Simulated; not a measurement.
A nudged elastic band was laid between two geometries of BCl2F + H2 (6 atoms, charge 0, multiplicity 1).

Method: RKS revPBE-D4/def2-SVP.

```
movable images  : 5
climbing image  : yes
spring          : 5.0 eV/Å²
optimiser       : quadratic models (default)
start path      : through a guess of the saddle point
force threshold : 0.05 eV/Å
iteration limit : 60
end points      : relaxed
```

First end point:

```xyz
6
Properties=species:S:1:pos:R:3
B -0.007 0.523 -0.076
F -0.009 0.831 1.216
Cl 1.528 0.352 -0.919
Cl -1.539 0.298 -0.911
H 0.075 -2.447 0.805
H 0.063 -2.083 1.479
```

Last end point:

```xyz
6
Properties=species:S:1:pos:R:3
B 0.017 -0.488 -0.515
F 0.016 -0.015 2.026
Cl 1.526 0.306 -0.932
Cl -1.528 0.239 -0.920
H 0.044 -1.618 -0.076
H 0.037 -0.950 2.010
```

**Question.** Which bonds break or form, and what moves?

**Answer.** Bonds broken: B1–F2, H5–H6. Bonds formed: B1–H5, F2–H6. BCl2F + H2 becomes BCl2H + FH.

**Question.** Give the energies along the band, and the barrier.

**Answer.** The forces met the threshold. The highest image is number 4 of 0 to 6, 1.86 eV above the first end and 0.54 eV above the last; the last end lies 1.32 eV above the first. A vibrational analysis at the climbing image gives one clearly imaginary mode, 977i cm⁻¹: a first-order saddle point. The orbitals stay closed-shell, which can raise the energy where a bond breaks towards radicals; this wasn't checked here.

| image | path coordinate (Å) | energy (eV) | B1–F2 (Å) | H5–H6 (Å) | B1–H5 (Å) |
| --- | --- | --- | --- | --- | --- |
| 0 | 0.00 | 0.00 | 1.33 | 0.77 | 3.10 |
| 1 | 0.51 | 0.04 | 1.33 | 0.76 | 2.63 |
| 2 | 1.03 | 0.22 | 1.34 | 0.76 | 2.17 |
| 3 | 1.54 | 0.89 | 1.40 | 0.81 | 1.66 |
| 4 | 2.06 | 1.86 | 1.66 | 1.08 | 1.34 |
| 5 | 2.64 | 1.41 | 2.19 | 1.59 | 1.23 |
| 6 | 3.21 | 1.32 | 2.58 | 2.19 | 1.21 |

**Question.** What is the geometry of the highest image?

**Answer.** 
```xyz
6
Properties=species:S:1:pos:R:3
B 0.015 -0.300 -0.030
F 0.017 0.079 1.582
Cl 1.548 0.188 -0.780
Cl -1.543 0.133 -0.763
H 0.040 -1.587 0.326
H 0.035 -1.038 1.260
```

**Question.** What are the harmonic wavenumbers there?

**Answer.** 977i, 243, 248, 357, 674, 685, 872, 910, 1114, 1350, 1969, 2145 cm⁻¹.

The band took 37 iterations and about 5 core-minutes.

Time of the run: 4.5 min on 1 thread of Arm Neoverse V2, on a shared host, peak memory 0.12 GiB.
